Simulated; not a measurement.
Kinetic energies: the exact non-interacting value of the Kohn-Sham orbitals and orbital-free approximations, in hartree. Species: Ra [Rn] 7s2; N4+ [He] 2s1; Fe3+ [Ar] 3d5. Calculated with a radial shooting solver on a logarithmic mesh with Libxc functionals: non-relativistic Kohn-Sham, LDA (Slater exchange, Perdew-Wang correlation), spin-polarised, spherical densities, point nucleus. Every spin shell is full or empty, so the densities are truly spherical. Functionals are evaluated on that one density, not self-consistently.

functional,Ra,N4+,Fe3+
exact,23081.9,47.7732,1257.70
Thomas-Fermi,22052,43.021,1175.3
von Weizsacker,7907.4,44.946,655.03
TF + vW/5,23633,52.010,1306.3
LC94,23090,47.923,1257.5
revAPBEK,23125,48.295,1262.1
Perdew 92,22932,48.024,1248.2
LKT,26624,74.312,1573.2
DePristo-Kress,23038,47.718,1256.6

Time and hardware: 3 timed runs behind this needed 0.17 to 0.64 s of wall time each, on one thread (processor not recorded).
